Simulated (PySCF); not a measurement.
Calibrating a computed proton affinity (−ΔH)

Level of theory: ωB97X-D3(BJ)/def2-TZVP single points in PySCF, grid level 2; every species was optimised with PBE0-D3(BJ)/def2-SVP. Thermal corrections: PBE0-D3(BJ)/def2-SVP frequencies, unscaled, ideal gas at 298.15 K and 1 bar, quasi-RRHO entropy.

```json
{"molecule": "`C=CF` (C2H3F)", "computed / kJ/mol": "725", "measured / kJ/mol": "729"}
{"molecule": "1,3-difluorobenzene, `Fc1cccc(F)c1` (C6H4F2)", "computed / kJ/mol": "775", "measured / kJ/mol": "750"}
{"molecule": "4-fluorotoluene, `Cc1ccc(F)cc1` (C7H7F)", "computed / kJ/mol": "782", "measured / kJ/mol": "?"}
{"molecule": "4-fluoroaniline, `Nc1ccc(F)cc1` (C6H6FN)", "computed / kJ/mol": "881", "measured / kJ/mol": "872"}
{"molecule": "2-fluoropyridine, `Fc1ccccn1` (C5H4FN)", "computed / kJ/mol": "898", "measured / kJ/mol": "885"}
{"molecule": "`CN(C)CC(F)(F)F` (C4H8F3N)", "computed / kJ/mol": "913", "measured / kJ/mol": "903"}
```

Problem. Fit a straight line to the complete rows and predict the measured value of 4-fluorotoluene, `Cc1ccc(F)cc1` (C7H7F).

Solution. measured = 12.7 + 0.9722·computed (5 points, rms 9 kJ/mol, correlation 0.992). At 782 this gives 773 kJ/mol; the measured value is 764 kJ/mol, so the fit is off by 9.

Measured values: NIST Chemistry WebBook, evaluated or the median of agreeing entries.

1,3-difluorobenzene: the gap is larger than usual, and may come from another state, site, conformer or species, from the functional or basis, or from an outlying measurement.

(4-fluorotoluene) Hardware: 1 thread of Arm Neoverse V2, shared with other jobs. Command: `OMP_NUM_THREADS=1 python redox_run.py task.json out`. Structures, frequencies and single points: 60 min.
